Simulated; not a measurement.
Gas-phase electronic energies from the program, PBE0-D4/def2-TZVP geometries. CCSD(T)/CBS adds triple-zeta CCSD(T) − MP2 to the extrapolated MP2 energy (def2 sets, frozen cores). DFT in def2-TZVPP. For Ge outer-core shells are correlated without core-valence functions, which leaves a few kJ/mol of doubt a bond. Scalar relativity is left out up to krypton. One conformer a species, not always the lowest.

Reaction (redistribution): `CCP(C)C` + `[OH][GeH]([F])[F]` → `CPC` + `CC[O][GeH]([F])[F]`

`CCP(C)C`:

Cartesian coordinates in Å:
```
C 1.308 -1.634 -0.695
C 1.093 -0.196 -0.251
P -0.285 -0.016 0.965
C -0.313 1.818 1.102
C -1.729 -0.250 -0.151
H 2.169 -1.718 -1.362
H 0.439 -2.021 -1.234
H 1.482 -2.289 0.163
H 0.910 0.455 -1.115
H 1.994 0.180 0.245
H -1.182 2.127 1.688
H 0.580 2.158 1.630
H -0.355 2.308 0.124
H -1.662 0.370 -1.051
H -2.644 0.005 0.387
H -1.805 -1.298 -0.447
```

`[OH][GeH]([F])[F]`:

Z-matrix (Å, degrees):
```
Ge
F 1 1.720
F 1 1.720 2 103.5
O 1 1.742 2 109.3 3 -116.4
H 1 1.516 2 111.5 3 120.0
H 4 0.961 1 114.0 2 56.4
```

`CPC`:

Cartesian coordinates in Å:
```
C -0.998 -0.024 -1.018
P -0.574 -0.578 0.689
C 1.205 -0.098 0.756
H -0.650 0.987 -1.238
H -2.080 -0.067 -1.154
H -0.547 -0.716 -1.734
H -1.088 0.558 1.374
H 1.780 -0.793 0.141
H 1.566 -0.189 1.782
H 1.387 0.919 0.402
```

`CC[O][GeH]([F])[F]`:

Z-matrix (Å, degrees):
```
C
C 1 1.507
H 1 1.091 2 110.4
H 1 1.092 2 110.6 3 -120.0
H 1 1.093 2 110.2 3 119.9
O 2 1.426 1 108.3 3 60.0
H 2 1.098 1 110.2 3 -179.4
H 2 1.096 1 110.5 3 -60.5
Ge 6 1.740 2 120.6 1 180.0
F 9 1.723 6 108.7 2 54.3
F 9 1.712 6 105.2 2 167.9
H 9 1.525 6 116.9 2 -69.3
```

Q: Is it downhill or uphill in electronic energy at CCSD(T)/CBS, and by how much? (Best estimate.)

A: The calculation gave: Uphill: ΔE = +72.1 kJ/mol.

Q: What do these levels give: revPBE, BLYP, MP2/def2-SVP, SCS-MP2/def2-TZVPP, CCSD(T)/def2-TZVPP, CCSD/CBS(def2)? (Estimate.)

A: The calculation gave: revPBE 60.4, BLYP 52.8, MP2/def2-SVP 60.6, SCS-MP2/def2-TZVPP 68.5, CCSD(T)/def2-TZVPP 67.5, CCSD/CBS(def2) 69.5 kJ/mol.

Largest T1 diagnostic among the species: 0.012.

The D4 term adds +7.4 kJ/mol with B3LYP and +4.1 kJ/mol with PBE0; it sums over pairs of atoms, weighted by their polarisabilities, and B3LYP, whose exchange is more repulsive, gets the larger term. At CCSD(T), def2-SVP lies −21.6 kJ/mol from the extrapolated value and def2-TZVPP −4.6 kJ/mol. In def2-TZVPP, CCSD(T) changes the Hartree–Fock value by +18.7 kJ/mol (the triples alone add +2.5 kJ/mol) and MP2 changes it by +28.9 kJ/mol.

B3LYP here is the variant with VWN-RPA as its local correlation; programs differ in this.

Wall times of runs on species here (6 to 16 atoms): PBE0-D4/def2-TZVPP single point (4 runs), 1.4 to 17 s each on 2 to 4 threads, plus one NVIDIA H100 GPU for one of the runs; CCSD(T)/def2-SVP single point (4 runs), 1 to 17 s each on 2 to 4 threads, plus one NVIDIA H100 GPU for one of the runs; CCSD(T)/def2-TZVPP single point (4 runs), 2.1 s to 16 min each on 2 to 4 threads, plus one NVIDIA H100 GPU for 2 of the runs; PBE0-D4/def2-TZVP relaxation (4 runs), 7 to 35 s each on 2 to 4 threads, plus one NVIDIA H100 GPU for one of the runs; PBE0-D4/def2-TZVP vibrational analysis (4 runs), 53 s to 4.2 min each on 2 to 4 threads, plus one NVIDIA H100 GPU for one of the runs. They ran on various AMD EPYC and Arm Neoverse processors (where recorded). Some hosts and some GPUs were shared, and the program was a development build.
